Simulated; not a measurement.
Reaction: CH3N (SMILES N=C) + H+ → CH4N+ (SMILES C=[NH2+])
Each species at its own B3LYP-D3(BJ)/def2-TZVP minimum.

Total energies in hartree. UHF or UKS for unpaired electrons; spin-orbit terms are left out. Cores are frozen in correlated methods. No relativity.

| species | HF/cc-pVTZ | CCSD(T)/cc-pVTZ | HF/cc-pVQZ | CCSD(T)/cc-pVQZ | CCSDT(Q)/cc-pVTZ |
|---|---|---|---|---|---|
| 1: CH3N (SMILES C=N) | -94.06771 | -94.47249 | -94.07484 | -94.50115 | -94.47366 |
| 2: CH4N+ (SMILES C=[NH2+]) | -94.42359 | -94.81811 | -94.42993 | -94.84493 | -94.81914 |

Problem. Work out the proton affinity (enthalpy at 298 K, B3LYP-D3(BJ) rigid-rotor harmonic-oscillator terms), positive where energy is released in kcal/mol: take Hartree-Fock from cc-pVQZ, extrapolate the CCSD(T) correlation energy as X^-3 (X = 3, 4), and add CCSDT(Q) - CCSD(T) in cc-pVTZ. The further terms named in the bracket sum to -0.01203 hartree. 1 hartree = 627.51 kcal/mol.

Solution. 
Species 1: correlation (64·(-0.42631) - 27·(-0.40478))/37 = -0.44202; step -0.00117; E1 = -94.07484 + (-0.44202) + (-0.00117) = -94.51803
H+ has no electrons: E = 0
Species 2: correlation (64·(-0.41500) - 27·(-0.39452))/37 = -0.42994; step -0.00103; E2 = -94.42993 + (-0.42994) + (-0.00103) = -94.86090
+1·E1 -1·E2 -0.01203 = 0.33084 hartree = 207.6 kcal/mol.
